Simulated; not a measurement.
All-electron atom: the gold ion Au3+ in [Xe] 4f14 5d8. Calculated with a radial shooting solver on a logarithmic mesh with Libxc functionals: scalar-relativistic Kohn-Sham, PBE, spin-polarised, spherical densities, finite nucleus; open shells are filled with parallel spins first (spin-orbit coupling, left out, can overturn this in heavy ions); Fermi nuclear charge, rms radius 5.4371 fm.

Local quantities along the radius. ELF = 1/(1 + alpha^2) is the electron localisation function; alpha = (tau - tau_W)/tau_unif compares the Pauli kinetic energy density with that of the uniform gas (summed over spins). tau is taken from the large components.

r (bohr)     ELF    alpha
0.0009681  0.999  0.02264
0.001118   0.999  0.02346
0.001291   0.999  0.02449
0.001479   0.999  0.02571
0.001708   0.999  0.02731
0.001973   0.999  0.02933
0.002279   0.999  0.03186
0.002611   0.999  0.03488
0.003015   0.998  0.03895
0.003482   0.998  0.04422
0.003989   0.997  0.05072
0.004607   0.996  0.05985
0.005321   0.995  0.07229
0.006145   0.992  0.08962
0.00704    0.987   0.1127
0.00813    0.979   0.1480
0.00939    0.961   0.2007
0.01084    0.927   0.2807
0.01242    0.865   0.3946
0.01435    0.753   0.5732
0.01657    0.597   0.8224
0.01914    0.445    1.117
0.02192    0.355    1.348
0.02532    0.335    1.410
0.02924    0.391    1.249
0.0335     0.500    1.000
0.03869    0.628   0.7691
0.04468    0.716   0.6295
0.0516     0.742   0.5899
0.05912    0.702   0.6514
0.06828    0.584   0.8448
0.07885    0.429    1.153
0.09107    0.348    1.368
0.1043     0.391    1.249
0.1205     0.536   0.9305
0.1392     0.673   0.6972
0.1594     0.717   0.6277
0.1841     0.647   0.7391
0.2126     0.443    1.121
0.2456     0.286    1.581
0.2814     0.331    1.423
0.3249     0.536   0.9308
0.3753     0.688   0.6737
0.4334     0.714   0.6331
0.4965     0.643   0.7449
0.5734     0.482    1.036
0.6622     0.338    1.400
0.7648     0.338    1.401
0.8762     0.471    1.059
1.012      0.620   0.7833
1.169      0.665   0.7097
1.339      0.623   0.7787
1.546      0.514   0.9724
1.786      0.370    1.305
2.062      0.227    1.844
2.363      0.121    2.694
2.729      0.050    4.351
3.151      0.016    7.839
3.64       0.004    16.31
4.17       0.001    38.33
4.816      0.000    115.5

On this mesh the ELF has minima near r = 0.025, 0.091, 0.25, 0.76 bohr, which separate the shells, and maxima near 0.052 (0.74), 0.16 (0.72), 0.43 (0.71), 1.2 (0.67).

Run time: the run behind this took 0.27 s (wall time) on one thread of Arm Neoverse V2. The host was shared with other jobs, which can slow a run.
